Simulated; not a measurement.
Kinetic energies: the exact non-interacting value of the Kohn-Sham orbitals and orbital-free approximations, in hartree. Species: Re [Xe] 4f14 5d5 6s2; Ge4+ [Ar] 3d10; Yb2+ [Xe] 4f14. Calculated with a radial shooting solver on a logarithmic mesh with Libxc functionals: non-relativistic Kohn-Sham, exchange-only PBE, spin-polarised, spherical densities, point nucleus. Every spin shell is full or empty, so the densities are truly spherical. Functionals are evaluated on that one density, not self-consistently.

exact: Re 15783.7; Ge4+ 2071.45; Yb2+ 13390.6
Thomas-Fermi: Re 15034; Ge4+ 1943.3; Yb2+ 12736
von Weizsacker: Re 5714.8; Ge4+ 1002.3; Yb2+ 4966.1
TF + vW: Re 20749; Ge4+ 2945.6; Yb2+ 17702
TF + vW/9: Re 15669; Ge4+ 2054.7; Yb2+ 13287
TF + vW/5: Re 16177; Ge4+ 2143.7; Yb2+ 13729
APBEK: Re 15786; Ge4+ 2072.0; Yb2+ 13388
revAPBEK: Re 15808; Ge4+ 2076.9; Yb2+ 13408
Perdew 92: Re 15670; Ge4+ 2054.9; Yb2+ 13288
LKT: Re 18354; Ge4+ 2545.4; Yb2+ 15627
PG1: Re 17788; Ge4+ 2447.0; Yb2+ 15134
DePristo-Kress: Re 15748; Ge4+ 2068.3; Yb2+ 13356
Ernzerhof: Re 15704; Ge4+ 2062.6; Yb2+ 13318

Run times: 3 timed runs behind this took 0.29 to 0.51 s of wall time each, on one thread (processor not recorded).
